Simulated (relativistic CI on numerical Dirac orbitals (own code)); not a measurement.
Radial Dirac CI calculation of Ac IV.

Command:

```sh
python run_levels.py task.json out
```

Input:

```
atom Ac  Z=89  charge=3  electrons=86
nucleus A=227  rms_radius_fm=5.6697
hamiltonian dirac-coulomb  breit=on  qed=on  c_scale=1
orbitals kli  potential=per-configuration
slater_scale 1
correlation none
mixing on
grid step=0.0125 r_max=194.7
scf mixing=0.4 start=green max_iterations=150 tolerance=2e-08 node_fill=0.05
configurations
  [Xe] 4f14 5d10 6s2 6p6
  [Xe] 4f14 5d10 6s2 6p5 6d
  [Xe] 4f14 5d10 6s2 6p4 6d2
end
```

Output:

```
SCF 1: [Xe] 4f14 5d10 6s2 6p6
 iter      energy (Ha)   residual   last orbital (Ha)
    1    -25706.707444   3.34e+00     -2.68322
    2    -25755.501474   1.13e+00     -1.84478
    3    -25760.741262   2.99e-01     -1.59863
    4    -25761.019520   1.41e-01     -1.65477
    5    -25761.050510   1.89e-02     -1.62802
    6    -25761.048901   7.07e-03     -1.62137
    7    -25761.050349   2.33e-03     -1.62431
    8    -25761.050058   9.19e-05     -1.62374
    9    -25761.050049   6.00e-06     -1.62370
   10    -25761.050048   4.08e-06     -1.62370
   11    -25761.050049   1.71e-07     -1.62371
   12    -25761.050049   7.25e-09     -1.62371
SCF 2: [Xe] 4f14 5d10 6s2 6p5 6d
 iter      energy (Ha)   residual   last orbital (Ha)
    1    -25706.391539   3.33e+00     -1.53454
    2    -25754.755915   1.12e+00     -1.02974
    3    -25759.959787   3.00e-01     -0.90366
    4    -25760.237218   1.38e-01     -0.93374
    5    -25760.266444   2.34e-02     -0.91995
    6    -25760.264789   6.82e-03     -0.91529
    7    -25760.266043   1.33e-03     -0.91679
    8    -25760.265865   4.12e-05     -0.91660
    9    -25760.265869   4.80e-05     -0.91660
   10    -25760.265874   3.78e-06     -0.91661
   11    -25760.265875   3.33e-08     -0.91661
   12    -25760.265875   1.21e-08     -0.91661
SCF 3: [Xe] 4f14 5d10 6s2 6p4 6d2
 iter      energy (Ha)   residual   last orbital (Ha)
    1    -25706.028311   3.30e+00     -1.53454
    2    -25753.962392   1.12e+00     -1.03799
    3    -25759.134733   3.03e-01     -0.92260
    4    -25759.410609   1.37e-01     -0.96382
    5    -25759.439300   2.90e-02     -0.94911
    6    -25759.437710   7.07e-03     -0.94256
    7    -25759.438838   2.99e-04     -0.94415
    8    -25759.438805   7.40e-05     -0.94411
    9    -25759.438796   4.15e-05     -0.94409
   10    -25759.438801   1.10e-06     -0.94410
   11    -25759.438801   3.05e-07     -0.94410
   12    -25759.438801   4.18e-09     -0.94410
orbital energies (Ha): 5s -10.5233  5p1/2 -8.5038  5p3/2 -6.9550  5d3/2 -4.0093  5d5/2 -3.7863  6s -2.4396  6p1/2 -1.8762  6p3/2 -1.6237
configuration averages (Ha): Dirac-Coulomb, Breit, QED
  6p6                         -25761.050049   33.277417   23.261122
  6p5 6d                      -25760.265875   33.275387   23.260924
  6p4 6d2                     -25759.438801   33.273216   23.260699
levels: no., configuration, term, J, E (cm-1), weight
   1 6p6                    1S   0                0.0  0.98
   2 6p5 6d                 3P*  0           146722.7  1.00
   3 6p5 6d                 3P*  1           150426.3  0.86
   4 6p5 6d                 3F*  4           156572.7  1.00
   5 6p5 6d                 3P*  2           156904.4  0.57
   6 6p5 6d                 3F*  3           157347.8  0.63
   7 6p5 6d                 1D*  2           161723.6  0.54
   8 6p5 6d                 3D*  3           166880.2  0.63
   9 6p5 6d                 3D*  1           185979.1  0.65
  10 6p5 6d                 3F*  2           214644.7  0.69
  11 6p5 6d                 3D*  2           219196.4  0.43
  12 6p5 6d                 1F*  3           221422.6  0.38
  13 6p5 6d                 1P*  1           241030.1  0.73
  14 6p4 6d2                5D   0           292528.8  0.56
lowest total energy -25704.555028 Ha
end: converged
```

Against the reference input this run has: end of the grid at 194.7 bohr. The reference run ends at -25704.555028 Ha with Breit and QED terms. The change (end of the grid at 194.7 bohr) leaves the energy and the levels as they were.

With so few configurations and no correlation, terms lie too far apart (by 10 to 50 % or more near neutrality), their order can be wrong, and levels of other configurations are missing.
